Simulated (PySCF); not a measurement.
## [C3H9FN2Si]+: g tensor and hyperfine couplings

Species: C3H9FN2Si (charge +1 and doublet state).
Z-matrix (Å and degrees, GFN2-xTB geometry), rows numbered from 1:
```
C 
C   1  1.5357
C   2  1.5296  1  114.72
N   3  1.4138  2  108.66  1  -132.72
Si  4  1.7416  3  117.46  2     7.44
F   5  1.5885  4  110.10  3  -115.98
N   2  1.4159  1  112.77  3  -123.44
H   1  1.0859  2  110.07  3   -57.03
H   1  1.0866  2  110.51  3  -176.57
H   1  1.0872  2  109.94  3    63.59
H   2  1.1071  1  105.58  3   118.31
H   3  1.0997  2  111.91  1   104.47
H   3  1.1018  2  109.68  1   -11.73
H   4  1.0086  3  116.42  2  -172.70
H   5  1.4360  4  118.13  3   114.82
H   7  1.0088  2  115.80  1   -47.24
```

The hyperfine couplings belong to this conformer and change with its torsions.

Identity: `C[C@@H]1C[NH+][Si@@H](F)N1` [radical] (charge +1).

Computed, not measured: PySCF, UKS B3LYP, pcH-1 on C F H N Si, non-relativistic, mean-field spin-orbit, GIAO. Geometry: GFN2-xTB; no solvent, vibrations or thermal averaging. The geometry wasn't refined by DFT: couplings that depend on bond lengths, twists or pyramidal angles can differ widely from those at the functional's own minimum, by a factor of two or more for some ions and for spin on atoms past the first row. Stability of the SCF solution: not tested.

```
g1, g2, g3                      : 2.00256, 2.00437, 2.00516
g_iso                           : 2.00403
Form of g                       : rhombic: the two nearest values differ by 30 % of g3 − g1
⟨S²⟩                            : 0.7575 (exact 0.7500)
α and β electrons               : 32, 31
HOMO–LUMO gap, α and β orbitals : 8.64, 2.22 eV
Total energy                    : -618.42283 Eh
Basis functions                 : 275
```

Hyperfine couplings atom by atom, in MHz; T1 to T3 are the principal values of the dipolar part:

```csv
atom,isotope,a_iso,of which spin–orbit,T1,T2,T3,Mulliken spin population
C1,13C,36.2,0.0,-5.3,-5.0,10.4,0.04
C2,13C,-19.5,0.0,-5.7,-4.1,9.8,-0.02
C3,13C,-19.9,0.0,-4.8,-3.0,7.9,-0.02
N4,14N,17.9,0.0,-20.8,-20.5,41.3,0.43
Si5,29Si,27.7,-0.1,-1.9,-0.4,2.3,-0.05
F6,19F,-55.2,0.1,-22.9,-6.2,29.1,0.00
N7,14N,19.1,0.0,-21.5,-21.3,42.8,0.46
H8,1H,2.8,0.0,-2.8,-1.4,4.2,0.00
H9,1H,-3.8,0.0,-3.4,-2.0,5.4,0.00
H10,1H,0.1,0.0,-3.1,-1.4,4.5,0.00
H11,1H,192.2,0.0,-5.6,-4.4,10.0,0.07
H12,1H,108.9,0.0,-6.1,-3.1,9.2,0.04
H13,1H,179.0,0.0,-5.3,-3.4,8.7,0.07
H14,1H,-30.4,0.0,-24.5,-6.2,30.7,-0.01
H15,1H,-8.3,0.0,-3.4,-0.7,4.1,0.00
H16,1H,-31.7,0.0,-25.4,-6.3,31.7,-0.02
```

Largest spin populations (Mulliken): N7 (+0.46), N4 (+0.43), H11 (+0.07) and H13 (+0.07).

N4, the radical centre as drawn in `C[C@@H]1C[NH+][Si@@H](F)N1`, holds a spin population of +0.43 out of 1.

Axes: g3 points within 7° of the N7–H16 bond.

Under fast tumbling the dipolar parts average out, and these isotropic splittings remain (the largest six): 1 × 1H (H11, I = 1/2, 2 lines) with 6.85 mT, 1 × 1H (H13, I = 1/2, 2 lines) with 6.38 mT, 1 × 1H (H12, I = 1/2, 2 lines) with 3.88 mT, 1 × 19F (F6, I = 1/2, 2 lines) with 1.97 mT, 1 × 1H (H16, I = 1/2, 2 lines) with 1.13 mT and 1 × 1H (H14, I = 1/2, 2 lines) with 1.08 mT.

The 13C coupling of C1 (36.2 MHz) shows only in satellite lines or after enrichment, since that isotope makes up about 1.07 % of natural carbon.

The 29Si coupling of Si5 (27.7 MHz) shows only in satellite lines or after enrichment, since that isotope makes up about 4.7 % of natural silicon.

Hardware: one thread, Arm Neoverse V1 (aarch64), no GPU, shared host with 64 logical CPUs at a one-minute load of 40. Cost: 96 s wall (with the writing of density and orbital grids), 1.0 GiB resident at most.
